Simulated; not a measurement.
Question: Charge is removed step by step from the 5s1/2 level of Os3+, starting from [Xe] 4f14 5d5. All-electron calculation, Dirac Kohn-Sham, PBE, spin-unpolarised, spherical densities, finite nucleus; open shells are shared between the two j in proportion to 2j + 1; Fermi nuclear charge, rms radius 5.4126 fm. Program: a radial shooting solver on a logarithmic mesh with Libxc functionals. At the starting occupation the eigenvalue is -121.92 eV. Estimate the energy to remove one whole electron from this level, the eigenvalue at the end, and how far E(n) bends from a straight line.

Answer: Delta-SCF 130.79 eV; final eigenvalue -139.84 eV; the deviation from the straight line is -2.240 eV at 0.5 electron removed, the largest on the grid computed. Slater's transition state (half an electron removed) gives 130.74 eV. Integrating minus the eigenvalue over the occupation (Janak's theorem) gives 130.79 eV. The mean slope of the eigenvalue, de/dn, is 17.9 eV per electron.

Time and hardware: 9 timed runs behind this took 0.21 to 0.22 s of wall time each (median 0.22 s), on one thread (processor not recorded).
